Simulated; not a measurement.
Harmonic frequencies (cm⁻¹) at PBE0-D4/def2-TZVP from the program: 67, 182, 232, 290, 439, 440, 516, 569, 911, 1220, 1864, 1870.

**Question.** Which molecule is it?
A. `[OH][AlH][BH][SeH]`
B. `N=CCCl`
C. `N=C1C[SiH2]1`
D. `F[C](=[Se])[InH2]`

**Answer.** D.

Wall-clock times of runs on species here: PBE0-D4/def2-TZVP vibrational analysis (4 runs), 77 s to 2.1 min each. They ran on 2 to 4 threads of various AMD EPYC and Arm Neoverse processors. Shared hosts; development build.
